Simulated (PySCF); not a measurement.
Spectrum to structure. Method used: TDDFT CAM-B3LYP/def2-SVPD, vertical, gas phase, core orbitals frozen in the response in PySCF. Geometries: GFN2-xTB, one conformer each.

| state | λ (nm) | f |
| --- | --- | --- |
| S1 | 265.4 | 0.0009 |
| S2 | 252.9 | 0.175 |
| S3 | 202.0 | 0.0034 |
| S4 | 186.7 | 0.0007 |
| S5 | 179.7 | 0.015 |
| S6 | 176.6 | 0.030 |
| S7 | 174.7 | 0.0004 |
| S8 | 171.4 | 0.0083 |

Triplets computed (Tamm–Dancoff): 3.00, 3.95, 5.22 eV.

Task: Which candidate is it? All have the formula C4H7NO2Si.
A. `C(#CCN[SiH3])C(O)=O`
B. `N#CC1(O[SiH2]O)CC1`
C. `O=CN[Si@@H]1C=CCO1`
D. `[H]/N=C/C1=CCO[SiH2]O1`
E. `O1C(/C=N/[H])=C[Si@@H]1OC`

Result: D. Its S1 lies at 4.67 eV; the nearest of the others has S1 at 4.39 eV. S1 is HOMO-1→LUMO (96%). Löwdin shares by element: HOMO carbon 51% or more, oxygen 18% or more, nitrogen 10% (atoms not listed hold the other 21%); LUMO carbon 55% or more, nitrogen 25% (atoms not listed hold the other 20%). At the same level the other candidates give, for their lowest levels:
- `O=CN[Si@@H]1C=CCO1`: 218 nm (f 0.001); 183 nm (f 0.026); 180 nm (f 0.260); 172 nm (f 0.051); 170 nm (f 0.013); T1 4.42 eV; HOMO -9.06, LUMO 0.70 eV
- `N#CC1(O[SiH2]O)CC1`: 182 nm (f 0.001); 166 nm (f 0.001); 161 nm (f 0.061); 159 nm (f 0.024); 156 nm (f 0.008); T1 6.21 eV; HOMO -9.47, LUMO 0.59 eV
- `[H]/N=C/C1=C[Si@H](OC)O1`: 282 nm (f 0.058); 280 nm (f 0.076); 216 nm (f 0.014); 210 nm (f 0.001); 183 nm (f 0.005); T1 2.69 eV; HOMO -8.03, LUMO -0.64 eV
- `O=C(O)C#CCN[SiH3]`: 250 nm (f 0.000); 217 nm (f 0.049); 211 nm (f 0.058); 206 nm (f 0.002); 197 nm (f 0.030); T1 4.52 eV; HOMO -8.66, LUMO -0.23 eV

Shape of the structure used: `[H]/[N:1]=[CH:2]/[C:3]1=[CH:4][CH2:5][O:6][SiH2:7][O:8]1`: N1–C2–C3–C4 0°.

Run times: 5 timed runs behind this (TDDFT CAM-B3LYP/def2-SVPD; inputs of 15 atoms) took 47 s to 1.8 min of wall time each (median 1.7 min), on one thread of Arm Neoverse N1 or Arm Neoverse V1. The hosts were shared with other jobs, which can slow a run.
